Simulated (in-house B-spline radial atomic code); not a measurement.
Ionisation energies with and without relativity, with size and susceptibility from the Dirac run. Dirac energy differences include first-order Breit, QED and recoil terms. NIST's values go from ground level to ground level; the uncertainty of those that are theory runs from under 0.1 % in few-electron ions to several per cent in heavy many-electron ones. Computed with a B-spline radial code for spherical atoms: non-relativistic Hartree-Fock and Dirac-Hartree-Fock, averages of the configuration (point nuclei without relativity, finite nuclei with it).

For ions that NIST doesn't list, the configuration is carried over from the isoelectronic series.

```tsv
ion	configuration	configuration after	ionisation non-relativistic (eV)	ionisation Dirac Breit and QED (eV)	tabulated value (eV)	tabulated kind	radius at density 0.001 (bohr)	diamagnetic susceptibility (10⁻⁶ cm³/mol)
Bk4+	[Rn] 5f7	[Rn] 5f6	62.49	52.86	56	tabulated theory	3.255	-36.214
Cf4+	[Rn] 5f8	[Rn] 5f7	64.39	54.35	51.9	tabulated theory	3.222	-35.861
Es4+	[Rn] 5f9	[Rn] 5f8	66.26	55.80	54.1	tabulated theory	3.19	-35.5
Fm4+	[Rn] 5f10	[Rn] 5f9	68.10	57.20	55	tabulated theory	3.159	-35.133
Md4+	[Rn] 5f11	[Rn] 5f10	69.92	58.57	54.1	tabulated theory	3.129	-34.763
No4+	[Rn] 5f12	[Rn] 5f11	71.72	59.90	60	tabulated theory	3.101	-34.393
Lr4+	[Rn] 5f13	[Rn] 5f12	73.50	61.20	56	tabulated theory	3.073	-34.023
Rf4+	[Rn] 5f14	[Rn] 5f13	75.26	62.46	64	tabulated theory	3.047	-33.654
Db4+	[Rn] 5f14 6d1	[Rn] 5f14	44.95	42.75	43	tabulated theory	3.271	-35.109
Sg4+	[Rn] 5f14 6d2	[Rn] 5f14 6d1	47.08	44.79	47.2	semi-empirical	3.376	-36.261
Bh4+	[Rn] 5f14 6d3	[Rn] 5f14 6d2	49.21	46.84	49	semi-empirical	3.416	-37.171
Hs4+	[Rn] 5f14 6d4	[Rn] 5f14 6d3	51.34	48.88	51.2	semi-empirical	3.422	-37.887
Mt4+	[Rn] 5f14 6d5	[Rn] 5f14 6d4	53.48	50.93	50	tabulated theory	3.411	-38.445
Ds4+	[Rn] 5f14 6d5 7s1	[Rn] 5f14 6d5	39.98	49.69	-	-	3.541	-40.318
```

Time and hardware: 56 timed runs behind this needed 0.09 to 3.1 s of wall time each (median 0.82 s), on one thread (processor not recorded).
